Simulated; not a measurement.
Values are calculated unless marked as measured or tabulated.
Kinetic energies: the exact non-interacting value of the Kohn-Sham orbitals and orbital-free approximations, as 100 (|E| - |E exact|)/|E exact|, negative where the magnitude is too small. Species: Ra2+ [Rn]; Be+ [He] 2s1; Ni17+ [Ne] 3s1; He+ 1s1. Code: a radial shooting solver on a logarithmic mesh with Libxc functionals. Model: non-relativistic Kohn-Sham, PBE, spin-polarised, spherical densities, point nucleus. Every spin shell is full or empty, so the densities are truly spherical. Functionals are evaluated on that one density, not self-consistently.

functional	Ra2+	Be+	Ni17+	He+
exact (hartree)	23092.8	14.2488	1359.87	1.98786
Thomas-Fermi	-4.46	-10.04	-6.62	-8.61
von Weizsacker	-65.72	-4.14	-42.67	0.00
TF + vW	+29.82	+85.82	+50.72	+91.39
TF + vW/9	-0.65	+0.61	-0.25	+2.50
TF + vW/5	+2.40	+9.13	+4.85	+11.39
LC94	+0.04	+0.41	+0.43	+2.03
APBEK	+0.06	+0.36	+0.52	+1.89
revAPBEK	+0.19	+1.21	+0.85	+2.78
Perdew 92	-0.64	+0.63	-0.23	+2.52
Thakkar	-0.79	+0.65	+0.12	+2.24
DePristo-Kress	-0.18	-0.15	+0.40	+2.54

Cost: 4 timed runs behind this needed 0.05 to 0.29 s of wall time each, on one thread (processor not recorded).
